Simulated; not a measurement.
Program: an electronic-structure code. Geometries: PBE0-D4/def2-TZVP. ΔE: electronic, gas phase. CCSD(T)/CBS is the MP2 limit (def2-TZVPP, def2-QZVPP) plus CCSD(T) − MP2 in def2-TZVPP, frozen cores. DFT in def2-TZVPP. One conformer a species, not always the lowest.

Consider the cleavage of the Si–Si bond: `F[SiH](F)[SiH](Cl)Cl` + `S[SiH2]Cl` → `F[SiH](F)S[SiH2]Cl` + dichlorosilane.

CCSD(T)/CBS gives -87.2 kJ/mol.

Another level gave -76.3 kJ/mol. Which?
A. r2SCAN-D4/def2-TZVPP
B. CAM-B3LYP/def2-TZVPP
C. revPBE/def2-TZVPP
D. LDA (SPW92)/def2-TZVPP

D. LDA (SPW92) -76.3, r2SCAN-D4 -86.0, CAM-B3LYP -81.2, revPBE -68.9 kJ/mol.

What do rigid-rotor, harmonic-oscillator terms from PBE0-D4/def2-TZVP frequencies (298.15 K, 1 bar) make of the CCSD(T)/CBS value? (An estimate is asked.)

The program gave: ΔZPE = +3.1 kJ/mol, ΔH = -85.8 kJ/mol, ΔS = -16 J/(mol·K), ΔG = -80.9 kJ/mol. Modes under 50 cm⁻¹ make the entropy rough.

Largest T1 diagnostic among the species: 0.011.

From BLYP to BHLYP (50 % exact exchange), in def2-TZVPP and without D4, ΔE moves by −13.3 kJ/mol. Leaving LDA and LC-ωPBE aside and taking each functional with its dispersion term where it has one, the values, not all of them listed here, spread over 17.1 kJ/mol, from ωB97M-V to PBE-D4. LDA lies −4.9 kJ/mol from PBE without D4.

Wall-clock times of runs on species here (5 to 9 atoms): PBE-D4/def2-TZVPP single point (4 runs), 1.6 to 2.9 s each; PBE0-D4/def2-TZVP vibrational analysis (4 runs), 25 s to 2.8 min each. They ran on 2 to 4 threads of Intel Xeon Platinum 8488C (where recorded). Some hosts were shared, so the times are rough. The program was a development build.
